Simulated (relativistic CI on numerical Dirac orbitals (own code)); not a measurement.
**At III: what numerical and physical settings do to a radial Dirac CI calculation**

Reference input:

```
atom At  Z=85  charge=2  electrons=83
nucleus A=210  rms_radius_fm=5.5391
hamiltonian dirac-coulomb  breit=on  qed=on  c_scale=1
orbitals kli  potential=per-configuration
slater_scale 1
correlation none
mixing on
grid step=0.0125 r_max=107.9
scf mixing=0.4 start=green max_iterations=150 tolerance=2e-08 node_fill=0.05
configurations
  [Xe] 4f14 5d10 6s2 6p3
  [Xe] 4f14 5d10 6s2 6p2 6d
  [Xe] 4f14 5d10 6s 6p4
  [Xe] 4f14 5d10 6s2 6p 6d2
  [Xe] 4f14 5d10 6s2 6p2 7s
end
```

Computed lowest total energy -22861.14217 Ha, first excitation 23579.9 cm⁻¹, 61 SCF steps. Runs with settings changed; * marks those that are bad on purpose (the QED terms keep the true α when c is scaled):

| Changed | Outcome | Lowest level | ΔE (Ha) | First excitation (cm⁻¹) | SCF steps | Message |
| --- | --- | --- | --- | --- | --- | --- |
| iteration limit 20, SCF mixing 0.7 | converged | 6s²6p³ ⁴S°3/2 | 1.08e-09 | 23579.9 | 54 |  |
| Breit term off | converged | 6s²6p³ ⁴S°3/2 | -28.2 | 23910.2 | 61 |  |
| speed of light × 10, Breit term off, SCF tolerance 1e-06 | converged | 6s²6p³ ⁴S°3/2 | 1590 | 15849.5 | 50 |  |
| QED terms off | converged | 6s²6p³ ⁴S°3/2 | -19.5 | 23571.9 | 61 |  |
| end of the grid at 3.24 bohr * | not converged |  |  |  | 33 | SCF of 1s2 2s2 2p6 3s2 3p6 3d10 4s2 4p6 4d10 4f14 5s2 5p6 5d10 6s2 6p3 stopped: an orbital could not be found |
| node fill of the KLI weights 50 * | converged | 6s²6p³ ⁴S°3/2 | 1.6 | 30943.3 | 64 |  |

With so few configurations and no correlation, terms lie too far apart (by 10 to 50 % near neutrality), their order can be wrong, and levels of other configurations are missing.
